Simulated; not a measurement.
Calculated with an electronic-structure code (gas phase, PBE0-D4/def2-TZVP geometries, no zero-point term in ΔE). CCSD(T)/CBS is the MP2 limit (def2-TZVPP, def2-QZVPP) plus CCSD(T) − MP2 in def2-TZVPP, frozen cores. This one scheme is used for every species. DFT in def2-TZVPP. For Ti outer-core shells are correlated without core-valence functions, which leaves a few kJ/mol of doubt a bond. Scalar relativity is left out up to krypton. Each species was taken in one conformer, which may not be the lowest.

`C#[C][Ti]([Cl])([Cl])[Cl]` + NH₃ → `[NH2][Ti]([Cl])([Cl])[Cl]` + `C#C`  (ligand exchange at a Ti–C bond)

```csv
level,ΔE (kJ/mol)
BLYP,-49.0
MP2/def2-SVP,-51.8
```

(1) What does CCSD(T)/CBS give? (An estimate is asked.)

Largest T1 diagnostic among the species: 0.025, so the coupled-cluster value is less sure than usual.

Answers

(1) The calculation gave: -54.4 kJ/mol. The listed levels differ from it by 5.4, 2.6 kJ/mol.

Leaving LDA and LC-ωPBE aside and taking each functional with its dispersion term where it has one, the values, not all of them listed here, spread over 17.0 kJ/mol, from CAM-B3LYP-D4 to B97M-V. LDA lies −8.5 kJ/mol from PBE without D4. From r2SCAN to r2SCAN0 (25 % exact exchange), in def2-TZVPP and without D4, ΔE moves by −3.8 kJ/mol.

CCSD(T)/CBS has its own doubt, a few kJ/mol and more with outer-core shells, so smaller differences from it don't rank the levels.

Wall-clock times of runs on species here (4 to 7 atoms): LC-wPBE/def2-TZVPP single point (2 runs), 0.75 to 4.7 s each; CCSD(T)/def2-SVP single point (4 runs), 0.25 to 12 s each; PBE0-D4/def2-TZVP relaxation (4 runs), 2.4 to 39 s each; CCSD(T)/def2-TZVPP single point (4 runs), 1.1 s to 6.3 min each. They ran on 2 to 4 threads of AMD EPYC 7R13 or Arm Neoverse V1 (where recorded). Some hosts were shared, so the times are rough. The program was a development build.
